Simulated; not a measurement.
The structure below was handed to an optimiser as a first guess. C2H7FSi2, drawn as [CH][Si@H]([SiH3])CF.

```xyz
12

F     -1.0422    -1.0189    -1.6900
Si     1.8867    -0.1615     0.2011
C     -0.5422     2.0546    -0.4567
Si    -0.2569     0.4270     0.4120
C     -1.3422    -0.8888    -0.3476
H      2.7396     0.8745     0.8022
H      2.1089    -1.4435     0.8857
H      2.2133    -0.3030    -1.2255
H     -1.6072     2.3466    -0.3521
H     -0.5862     0.5684     1.8378
H     -1.1643    -1.8555     0.1664
H     -2.4071    -0.5999    -0.2332
```
Charge 0, spin multiplicity 1.

**Question.** Describe the outcome of relaxing it with PBE/def2-TZVP, restricted as run.

**Answer.** After 37 energy evaluations the energy has fallen by 83.9 kcal/mol and it rearranges, SMILES FC/[SiH]=C/[SiH3]. Against the intended bonding: No longer counted as bonds: Si2–Si4 (2.23 → 3.13 Å). Newly counted as bonds: Si2–C3 (3.35 → 1.85 Å). The end point (Cs): minimum.

Final geometry:
```xyz
12

F     -2.5990    -0.3463    -1.4339
Si     2.2201     0.9549     0.1740
C      0.5338     0.5392    -0.4530
Si    -0.5472    -0.4987     0.3774
C     -2.2960    -0.9663    -0.2155
H      2.3881     2.4284     0.3988
H      2.4557     0.2534     1.4768
H      3.2952     0.5365    -0.7846
H      0.1961     0.9711    -1.4006
H     -0.2110    -1.1482     1.6774
H     -2.3825    -2.0597    -0.3468
H     -3.0531    -0.6643     0.5300
```

Another start of this set ends 85.5 kcal/mol lower at this level (the four-membered ring F[SiH]1C[SiH2]C1, with bonds 4 C–H, 4 C–Si, 1 F–Si, 3 H–Si and a cross-ring Si···Si contact that falls within the distance limit; Cs). Bonds are judged by distance (1.2 times the sum of covalent radii, 1.32 for bridging hydrogen, 1.5 where pieces are held stiffly; atoms across a flat four-ring of two O, N, S or halogen bridges, and doubly bridged s-block atoms, are not joined).
